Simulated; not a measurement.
Exchange energies: the exact (Fock) value of the Kohn-Sham orbitals and density-functional approximations, as 100 (|E| - |E exact|)/|E exact|, negative where the magnitude is too small. Species: Rf4+ [Rn] 5f14; P [Ne] 3s2 3p3; Eu+ [Xe] 4f7 6s1; Hs2+ [Rn] 5f14 6d5 7s1; Ru11+ [Ar] 3d10 4s2 4p3. All-electron calculation, non-relativistic Kohn-Sham, LDA (Slater exchange, Perdew-Wang correlation), spin-polarised, spherical densities, point nucleus. Program: a radial shooting solver on a logarithmic mesh with Libxc functionals. Every spin shell is full or empty, so the densities are truly spherical. Functionals are evaluated on that one density, not self-consistently.

| functional | Rf4+ | P | Eu+ | Hs2+ | Ru11+ |
|---|---|---|---|---|---|
| exact (hartree) | -527.015 | -22.5568 | -230.122 | -560.888 | -122.296 |
| LDA | -3.35 | -8.04 | -4.19 | -3.32 | -5.33 |
| B88 | +0.07 | +0.03 | +0.20 | +0.04 | +0.02 |
| revPBE | -0.24 | -0.07 | -0.12 | -0.27 | -0.27 |
| PW86 | -0.46 | +0.57 | -0.14 | -0.50 | -0.11 |
| OPTX | +2.22 | +0.04 | +1.69 | +2.23 | +1.04 |
| AM05 | -3.20 | -7.02 | -3.93 | -3.17 | -4.90 |
| G96 | +0.50 | +0.10 | +0.56 | +0.47 | +0.32 |
| APBE | +0.21 | +0.66 | +0.43 | +0.17 | +0.34 |
| SCAN | 0.00 | +0.30 | +0.22 | -0.04 | +0.19 |
| MS2 | -0.67 | +0.15 | -0.50 | -0.69 | -0.53 |
| TASK | -1.61 | -2.97 | -1.98 | -1.61 | -2.33 |
| MVS | +0.04 | -0.19 | +0.15 | +0.02 | -0.01 |

Run times: 5 timed runs behind this took 0.13 to 0.37 s of wall time each (median 0.3 s), on one thread (processor not recorded).
